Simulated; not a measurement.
A structure drawn as `FC(C=S)N[SiH3]`, with this starting geometry:

```xyz
12

F    -0.980   -0.249   -1.957
C    -0.075   -0.055   -1.052
C     0.560    1.307   -1.181
S     0.154    2.458   -2.193
N    -0.766   -0.160    0.241
Si   -0.041   -0.694    1.668
H     0.709   -0.844   -1.166
H     1.457    1.446   -0.455
H    -1.554   -0.736    0.025
H    -1.015   -0.552    2.740
H     0.375   -2.082    1.445
H     1.177    0.159    1.886
```

Total charge 0; spin multiplicity 1.

Question: Does it keep its bonds when the program relaxes it at PBE-D4/def2-SVP and then PBE0-D4/def2-TZVP?

Answer: Yes, every drawn bond is still there and no new one forms.

Question: Give the relaxed structure. (Best estimate.)

Answer: Computed: 
Z-matrix (Å, degrees):
```
C
C 1 1.505
F 1 1.382 2 110.9
N 1 1.411 2 109.2 3 -124.7
H 1 1.098 2 108.6 3 116.4
S 2 1.600 1 126.5 3 16.0
H 2 1.092 1 112.0 3 -166.5
Si 4 1.737 1 123.6 2 -156.2
H 4 1.010 1 112.8 2 48.8
H 8 1.487 4 114.5 1 -77.8
H 8 1.484 4 107.3 1 161.6
H 8 1.485 4 106.3 1 42.3
```
No frequency check was run.

Atoms count as bonded under 1.1 times the sum of their covalent radii (H–H under 0.85 Å, pairs among N, O and F under 1.55 Å), and a drawn bond as lost past 1.3 times.

Wall time of a run on this molecule (12 atoms): PBE0-D4/def2-TZVP relaxation, 56 s. It ran on one NVIDIA H100 GPU, with 2 threads of AMD EPYC 7R13. The host and GPU were shared, so the time is rough. The program was a development build.
